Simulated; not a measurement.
Values are calculated unless marked as measured or tabulated.
Problem. The mean radii <r> (bohr) of the occupied orbitals of an atom or ion are listed with their occupations. Level of theory: Dirac Kohn-Sham, LB94 model potential, spin-unpolarised, spherical densities, finite nucleus; Fermi nuclear charge, rms radius of each element as measured or else 0.836 A^(1/3) + 0.57 fm (a radial shooting solver on a logarithmic mesh with Libxc functionals).

| orbital | occ. | <r> |
|---|---|---|
| 1s1/2 | 2 | 0.01300 |
| 2s1/2 | 2 | 0.05371 |
| 2p1/2 | 2 | 0.04322 |
| 2p3/2 | 4 | 0.05389 |
| 3s1/2 | 2 | 0.1392 |
| 3p1/2 | 2 | 0.1303 |
| 3p3/2 | 4 | 0.1487 |
| 3d3/2 | 4 | 0.1280 |
| 3d5/2 | 6 | 0.1334 |
| 4s1/2 | 2 | 0.2867 |
| 4p1/2 | 2 | 0.2820 |
| 4p3/2 | 4 | 0.3117 |
| 4d3/2 | 4 | 0.2996 |
| 4d5/2 | 6 | 0.3077 |

Name the element and its charge. Open shells, if any, fill j = l - 1/2 first.

Solution. Z = 95, americium, charge +49: Am49+ in [Kr] 4d10. The 1s radius gives Z: for a bare nucleus <r> = (2 gamma + 1)/(2Z) with gamma = sqrt(1 - (Z/c)^2), 0.01285 bohr for Z = 95, and screening makes it slightly larger (0.01300 here). The occupations add up to 46, and the charge is Z minus that.

The run behind this took 0.07 s on one thread (processor not recorded).
